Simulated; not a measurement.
**Nudged elastic band run: ClGaH5NO**

The input (input.yaml):

```yaml
crystal:
  periodic: [false, false, false]
  atoms:
    - { symbol: Ga, position_ang: [0.016528, -0.098546, 0.211226] }
    - { symbol: "N", position_ang: [0.057686, -0.039932, 2.105176] }
    - { symbol: H, position_ang: [-0.780171, 0.313191, 2.5676] }
    - { symbol: H, position_ang: [0.856938, 0.451051, 2.506963] }
    - { symbol: Cl, position_ang: [1.869672, 0.583964, -0.724102] }
    - { symbol: H, position_ang: [-1.314488, -0.105319, -0.606217] }
    - { symbol: O, position_ang: [0.401897, -2.177119, 0.623345] }
    - { symbol: H, position_ang: [-0.306521, -2.812484, 0.443118] }
    - { symbol: H, position_ang: [0.307259, -1.881303, 1.569792] }
basis:
  gaussian: { orbitals: def2-SVP }
hamiltonian:
  xc: b3lyp
neb:
  order_check: false
  images: 5
  f_tol: 0.03
  max_iterations: 60
  final_atoms:
    - { symbol: Ga, position_ang: [-0.09200146, -0.54038014, 0.06641728] }
    - { symbol: "N", position_ang: [0.07178924, -0.14293297, 2.13065906] }
    - { symbol: H, position_ang: [-0.70071298, 0.3389852, 2.59391756] }
    - { symbol: H, position_ang: [0.93678087, 0.37619199, 2.29995096] }
    - { symbol: Cl, position_ang: [1.81715477, 0.38104119, -0.58337567] }
    - { symbol: H, position_ang: [-1.41258238, 0.11108432, -0.46539578] }
    - { symbol: O, position_ang: [0.03327863, -2.32135436, 0.43231473] }
    - { symbol: H, position_ang: [0.28302722, -2.88767573, -0.30784865] }
    - { symbol: H, position_ang: [0.17206609, -1.08145651, 2.53026151] }
  initial_path:
    images:
      - { positions_ang: [[0.016528, -0.098546, 0.211226], [0.057686, -0.039932, 2.105176], [-0.780171, 0.313191, 2.5676], [0.856938, 0.451051, 2.506963], [1.869672, 0.583964, -0.724102], [-1.314488, -0.105319, -0.606217], [0.401897, -2.177119, 0.623345], [-0.306521, -2.812484, 0.443118], [0.307259, -1.881303, 1.569792]] }
      - { positions_ang: [[0.00534376, -0.07099785, 0.1381311], [0.034743, -0.0217888, 2.16069435], [-0.81357379, 0.11894566, 2.64766999], [0.85823462, 0.40492505, 2.60316012], [1.88624078, 0.39370544, -0.86058323], [-1.33575666, -0.08928712, -0.66716737], [0.42397265, -2.09493551, 0.64065698], [-0.2546192, -2.74388901, 0.37916312], [0.30421485, -1.66317485, 1.65517595]] }
      - { positions_ang: [[-0.00584049, -0.0434497, 0.06503619], [0.0118, -0.0036456, 2.21621269], [-0.84697658, -0.07529967, 2.72773998], [0.85953123, 0.3587991, 2.69935723], [1.90280956, 0.20344688, -0.99706447], [-1.35702532, -0.07325525, -0.72811774], [0.4460483, -2.01275202, 0.65796897], [-0.20271739, -2.67529403, 0.31520823], [0.3011707, -1.44504671, 1.74055991]] }
      - { positions_ang: [[-0.01702473, -0.01590156, -0.00805871], [-0.011143, 0.0144976, 2.27173104], [-0.88037937, -0.26954501, 2.80780998], [0.86082785, 0.31267315, 2.79555435], [1.91937834, 0.01318831, -1.1335457], [-1.37829398, -0.05722337, -0.78906812], [0.46812395, -1.93056853, 0.67528095], [-0.15081559, -2.60669904, 0.25125335], [0.29812655, -1.22691856, 1.82594386]] }
      - { positions_ang: [[-0.04201697, -0.19072775, 0.01676662], [0.01650108, -0.03797925, 2.22470704], [-0.82049057, -0.0667016, 2.7365125], [0.88614552, 0.3338461, 2.63035322], [1.88530382, 0.13580594, -0.95015569], [-1.38972345, -0.00112081, -0.68117734], [0.32317551, -2.06083047, 0.59429221], [-0.00620132, -2.70035794, 0.06488602], [0.25610639, -1.17843121, 2.06071641]] }
      - { positions_ang: [[-0.06700921, -0.36555394, 0.04159195], [0.04414516, -0.09045611, 2.17768305], [-0.76060178, 0.1361418, 2.66521503], [0.91146319, 0.35501905, 2.46515209], [1.85122929, 0.25842356, -0.76676568], [-1.40115292, 0.05498175, -0.57328656], [0.17822707, -2.19109242, 0.51330347], [0.13841295, -2.79401683, -0.12148132], [0.21408624, -1.12994386, 2.29548896]] }
      - { positions_ang: [[-0.09200146, -0.54038014, 0.06641728], [0.07178924, -0.14293297, 2.13065906], [-0.70071298, 0.3389852, 2.59391756], [0.93678087, 0.37619199, 2.29995096], [1.81715477, 0.38104119, -0.58337567], [-1.41258238, 0.11108432, -0.46539578], [0.03327863, -2.32135436, 0.43231473], [0.28302722, -2.88767573, -0.30784865], [0.17206609, -1.08145651, 2.53026151]] }
```

Launched with:

```bash
$ dft run input.yaml --threads 2 --pin off --max-ram 3072MiB --backend cpu --events-out ev --progress --plain --runs-dir out
```

Output, in part (warnings, iteration lines, the closing report on the highest movable image, with atoms numbered from 0):

```
NEB end point (image 0): max|allowed force component| = 1.264e-2 eV/Å (the criterion of neb.relax_end_points is 1.000e-2)
NEB end point (image 6): max|allowed force component| = 2.433e-2 eV/Å (the criterion of neb.relax_end_points is 1.000e-2)
NEB iter   1: max|band force component| = 5.618e0 eV/Å  barrier→ = 1.4589 eV  barrier← = 2.1559 eV  Δτ_max = 0.1941 Å  (194 SCF iters)
NEB iter   2: max|band force component| = 2.256e0 eV/Å  barrier→ = 0.4595 eV  barrier← = 1.1565 eV  Δτ_max = 0.1943 Å  (149 SCF iters)
NEB iter   3: max|band force component| = 4.239e0 eV/Å  barrier→ = 0.2524 eV  barrier← = 0.9493 eV  Δτ_max = 0.0946 Å  (146 SCF iters)
NEB iter   4: max|band force component| = 1.293e0 eV/Å  barrier→ = 0.1500 eV  barrier← = 0.8469 eV  Δτ_max = 0.1789 Å  (135 SCF iters)
NEB iter   5: max|band force component| = 6.789e-1 eV/Å  barrier→ = 0.0694 eV  barrier← = 0.7664 eV  Δτ_max = 0.1257 Å  (137 SCF iters)
NEB iter   6: max|band force component| = 3.100e-1 eV/Å  barrier→ = 0.0634 eV  barrier← = 0.7604 eV  CI = image 1  Δτ_max = 0.1753 Å  (138 SCF iters)
NEB iter   7: max|band force component| = 2.315e0 eV/Å  barrier→ = 0.1462 eV  barrier← = 0.8432 eV  CI = image 1  Δτ_max = 0.0873 Å  (137 SCF iters)
NEB iter   8: max|band force component| = 3.960e-1 eV/Å  barrier→ = 0.1342 eV  barrier← = 0.8311 eV  CI = image 1  Δτ_max = 0.0417 Å  (132 SCF iters)
NEB iter   9: max|band force component| = 1.456e-1 eV/Å  barrier→ = 0.1302 eV  barrier← = 0.8272 eV  CI = image 1  Δτ_max = 0.0302 Å  (132 SCF iters)
NEB iter  10: max|band force component| = 6.639e-2 eV/Å  barrier→ = 0.1296 eV  barrier← = 0.8265 eV  CI = image 1  Δτ_max = 0.0264 Å  (135 SCF iters)
NEB iter  11: max|band force component| = 6.928e-2 eV/Å  barrier→ = 0.1291 eV  barrier← = 0.8261 eV  CI = image 1  Δτ_max = 0.0083 Å  (133 SCF iters)
NEB iter  12: max|band force component| = 2.123e-2 eV/Å  barrier→ = 0.1290 eV  barrier← = 0.8260 eV  CI = image 1  Δτ_max = 0.0000 Å  (257 SCF iters)
Total energy: -68509.95532787 eV, -2517.6944205837 hartree
Atom 0 at     0.025561    -0.201531     0.086533 Å, force    -0.002089     0.007101     0.011074 eV/Å
Atom 1 at     0.079273    -0.163262     2.061593 Å, force    -0.003845    -0.005567    -0.010901 eV/Å
Atom 2 at    -0.759401     0.119509     2.569234 Å, force    -0.000016     0.000176     0.001987 eV/Å
Atom 3 at     0.882509     0.296516     2.492653 Å, force     0.000083    -0.000459    -0.001860 eV/Å
Atom 4 at     1.874395     0.593896    -0.752452 Å, force     0.002030    -0.000731    -0.002502 eV/Å
Atom 5 at    -1.337305    -0.037741    -0.653927 Å, force     0.002427    -0.000557    -0.000212 eV/Å
Atom 6 at     0.372683    -2.088955     0.688456 Å, force     0.003921    -0.006225    -0.015080 eV/Å
Atom 7 at    -0.260122    -2.801535     0.525048 Å, force    -0.000226    -0.000640     0.005294 eV/Å
Atom 8 at     0.231207    -1.483395     1.679764 Å, force    -0.002286     0.006902     0.012200 eV/Å
Dipole moment:    -0.579229    -0.261565     0.600633 e Å
```

The run converged. A vibrational analysis at the climbing image gives one clearly imaginary mode, 984i cm⁻¹: a first-order saddle point. The orbitals stay closed-shell, which can raise the energy where a bond breaks towards radicals; this wasn't checked here.

Final band (atoms are numbered from 1 in the order of the input):

```tsv
image	path coordinate (Å)	energy (eV)	O7–H9 (Å)	N2–H9 (Å)
0	0.00	0.000	1.00	1.93
1	0.56	0.129	1.17	1.38
2	0.94	-0.268	1.57	1.09
3	1.31	-0.533	1.91	1.04
4	1.69	-0.632	2.12	1.03
5	2.07	-0.684	2.30	1.03
6	2.44	-0.697	2.44	1.02
```

Run time: 3 min on 2 threads of Arm Neoverse V1 (shared host), peak memory 0.24 GiB.
